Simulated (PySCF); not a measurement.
A PySCF script (with the pyscf-properties extension) for the NMR shieldings of `CC[Se][Ge@H]([CH3])[CH2]C`, C5H14GeSe, on a GFN2-xTB geometry:

```python
import basis_set_exchange as bse
import numpy as np
from pyscf import gto, dft
from pyscf.prop import nmr

atoms = """
C    -2.776378   -1.152423    0.337055
C    -2.879356    0.310142   -0.036355
Se   -1.536299    0.855959   -1.386800
Ge    0.388230    0.726520   -0.005593
C     1.552910    2.293391   -0.352911
C     1.377171   -0.995963   -0.261330
C     2.553712   -1.141146    0.690676
H    -1.811441   -1.360978    0.799697
H    -2.882578   -1.780729   -0.544816
H    -3.561843   -1.410020    1.046080
H    -2.736749    0.954813    0.831803
H    -3.843852    0.534840   -0.493220
H    -0.145664    0.804237    1.431302
H     0.983520    3.216205   -0.291003
H     1.981527    2.223582   -1.349574
H     2.360889    2.336668    0.371183
H     0.689812   -1.833067   -0.131457
H     1.725024   -1.031290   -1.295490
H     3.061032   -2.091603    0.531380
H     3.274040   -0.340064    0.538466
H     2.217371   -1.102129    1.725139
"""
names = dict.fromkeys(["C", "Se", "Ge", "H"], "pcSseg-1")
basis = {el: gto.basis.parse(bse.get_basis(n, elements=[el], fmt="nwchem")) for el, n in names.items()}
mol = gto.M(atom=atoms, basis=basis, charge=0, verbose=0)
mf = dft.RKS(mol, xc="PBE0")
mf.grids.level = 2
mf.grids.alignment = dft.numint.BLKSIZE   # the property module wants whole blocks of grid points
mf.conv_tol = 1e-9
mf.kernel()

calc = nmr.RKS(mf)   # GIAO
C = mf.mo_coeff
Co = C[:, mf.mo_occ > 0]
resp = mf.gen_response(singlet=True, hermi=2)
def vind(x):   # induced exchange potential for any number of trial vectors
    d = np.einsum("pi,xij,qj->xpq", C, 2 * x.reshape(-1, C.shape[1], Co.shape[1]), Co, optimize=True)
    return np.einsum("xpq,pi,qj->xij", resp(d - d.transpose(0, 2, 1)), C, Co, optimize=True).ravel()
mo1, _ = nmr.rhf.solve_mo1(calc, with_cphf=vind)
sigma = calc.kernel(mo1)
for i, s in enumerate(sigma):   # ppm
    print("%2d %-2s %9.2f" % (i, mol.atom_pure_symbol(i), np.trace(s) / 3))
```

Q: Give the expected output.

A: 
```
 0 C     163.70
 1 C     155.41
 2 Se   1836.45
 3 Ge   1308.27
 4 C     187.58
 5 C     164.74
 6 C     174.80
 7 H      30.49
 8 H      30.32
 9 H      30.25
10 H      29.06
11 H      29.27
12 H      26.82
13 H      31.08
14 H      31.25
15 H      31.06
16 H      30.46
17 H      30.42
18 H      30.20
19 H      30.70
20 H      30.63
```

These numbers come from an equivalent density-fitted implementation of the same equations, which agrees with the script to about 0.01 ppm for H and up to a few tenths of a ppm for heavy atoms, so last digits may differ.

Relativistic effects, spin–orbit coupling among them, are left out; they matter for Ge, Se and for the light atoms bonded to it.

Size and cost of the density-fitted run: 237 basis functions, 110 s wall time on 1 thread of an Arm Neoverse N1, shared host; peak memory 1.1 GiB.
